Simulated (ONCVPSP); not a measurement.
## Logarithmic derivatives: cobalt (Co), ONCV

Co, optimised norm-conserving Vanderbilt (ONCV), made with ONCVPSP 4.0.1 (PBE, scalar-relativistic). Core [Ar], reference 3d7 4s1.75 (charge +0.25). Waves: 4s: rc 1.75 bohr, ncon 4, nbas 9, qcut 3.1 1/bohr, 2 projectors, debl 3.7 Ha; p scattering state at 0.04 Ha: rc 1.65 bohr, ncon 3, nbas 7, qcut 5.5 1/bohr, 1 projector; 3d: rc 1.55 bohr, ncon 3, nbas 8, qcut 9.2 1/bohr, 2 projectors, debl 3 Ha. Local part: polynomial inside 1.05 bohr (lpopt 5, dvloc0 4 Ha). Core correction: none.

The phase is arctan(r·R′/R) of the radial function R(r), unwrapped; energies in Ha, scanned from -2 to 5 Ha. A pole is an energy at which the radial function vanishes at the test radius. The pseudo phase is shifted by a multiple of π to meet the all-electron one at the reference energy, and phase errors are pseudo minus all-electron; the curves can meet again beyond the range given. Levels narrower than the energy grid can be missing from the lists of poles.

Task: For each channel, where are the poles, and over which energies does the pseudopotential scatter like the atom?

Result:

```tsv
channel	radius (bohr)	reference energy (Ha)	poles, all-electron	poles, pseudo	unbroken range about the reference energy with phases within 0.05 rad	phase error 1 Ha above the reference energy (rad)
s	1.78	-0.26	3.31	1.87, 3.31	below 1.8	-0.013
p	1.68	0.04	4.90	0.99	-0.7 to 0.3	-1.104
d	1.57	-0.38	0.10	0.10	the whole range	+0.001
```

Note: no bound ghost flagged; GHOST(+) flagged for s at 53.0 eV.

Phases in the d channel:

```json
{"E (Ha)": "-1.98", "all-electron": "1.066", "pseudo": "1.067"}
{"E (Ha)": "-1.62", "all-electron": "0.952", "pseudo": "0.953"}
{"E (Ha)": "-1.26", "all-electron": "0.724", "pseudo": "0.725"}
{"E (Ha)": "-0.90", "all-electron": "0.141", "pseudo": "0.142"}
{"E (Ha)": "-0.54", "all-electron": "-0.869", "pseudo": "-0.869"}
{"E (Ha)": "-0.18", "all-electron": "-1.383", "pseudo": "-1.383"}
{"E (Ha)": "0.18", "all-electron": "-1.609", "pseudo": "-1.609"}
{"E (Ha)": "0.54", "all-electron": "-1.754", "pseudo": "-1.753"}
{"E (Ha)": "0.90", "all-electron": "-1.883", "pseudo": "-1.882"}
{"E (Ha)": "1.26", "all-electron": "-2.033", "pseudo": "-2.032"}
{"E (Ha)": "1.62", "all-electron": "-2.248", "pseudo": "-2.246"}
{"E (Ha)": "1.98", "all-electron": "-2.601", "pseudo": "-2.599"}
{"E (Ha)": "2.34", "all-electron": "-3.149", "pseudo": "-3.149"}
{"E (Ha)": "2.70", "all-electron": "-3.699", "pseudo": "-3.699"}
{"E (Ha)": "3.06", "all-electron": "-4.048", "pseudo": "-4.048"}
{"E (Ha)": "3.42", "all-electron": "-4.249", "pseudo": "-4.248"}
{"E (Ha)": "3.78", "all-electron": "-4.373", "pseudo": "-4.370"}
{"E (Ha)": "4.14", "all-electron": "-4.456", "pseudo": "-4.453"}
{"E (Ha)": "4.50", "all-electron": "-4.516", "pseudo": "-4.512"}
{"E (Ha)": "4.86", "all-electron": "-4.562", "pseudo": "-4.558"}
```

Time and hardware: the ONCVPSP run behind this took 4.2 s of wall time on one thread (processor not recorded).
